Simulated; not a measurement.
Isomers of C3H10Si2, relaxed with PBE0-D4/def2-TZVP; electronic energies, one conformer each and not always the lowest. Functionals use def2-TZVPP; CBS adds triple-zeta CCSD(T) − MP2 to the MP2 limit of def2-TZVPP and def2-QZVPP.

**Question.** Order them by energy at frozen-core CCSD(T)/CBS, lowest first. (Best estimate.)
A. `C1C[SiH2][SiH2]C1`
B. `[SiH3]CC1C[SiH2]1`
C. `CC=C([SiH3])[SiH3]`
D. `CC1([SiH3])C[SiH2]1`
E. `C[SiH]1C[SiH2]C1`
F. `C=C(C)[SiH2][SiH3]`
G. `C[SiH2]/C=C/[SiH3]`

**Answer.** E (0.0 kJ/mol), A (55.9 kJ/mol), G (110.2 kJ/mol), C (137.0 kJ/mol), F (141.1 kJ/mol), D (175.3 kJ/mol), B (193.6 kJ/mol).

**Question.** How do r2SCAN-D4, B3LYP-D4, HF/CBS(def2), PBE-D4 place them (kJ/mol, against `C[SiH]1C[SiH2]C1`)? (Estimate.)

**Answer.** The calculation gave: 
| isomer | r2SCAN-D4 | B3LYP-D4 | HF/CBS(def2) | PBE-D4 |
| --- | --- | --- | --- | --- |
| `C[SiH2]/C=C/[SiH3]` | 121.6 | 96.9 | 74.2 | 119.6 |
| `[SiH3]CC1C[SiH2]1` | 195.5 | 187.5 | 192.6 | 186.8 |
| `CC=C([SiH3])[SiH3]` | 147.1 | 121.5 | 105.4 | 142.0 |
| `C1C[SiH2][SiH2]C1` | 59.7 | 52.9 | 57.0 | 47.7 |
| `CC1([SiH3])C[SiH2]1` | 179.4 | 171.6 | 179.8 | 171.2 |
| `C=C(C)[SiH2][SiH3]` | 148.1 | 124.5 | 114.8 | 136.0 |

B3LYP here is the variant with VWN-RPA as its local correlation; programs differ in this.

Wall-clock times of runs on species here (15 atoms): PBE-D4/def2-TZVPP single point (7 runs), 2.2 to 4.6 s each; CCSD(T)/def2-TZVPP single point (7 runs), 6.1 to 22 min each. They ran on 4 threads of various AMD EPYC, Arm Neoverse and Intel Xeon processors. The hosts were shared with other jobs. The program was a development build.
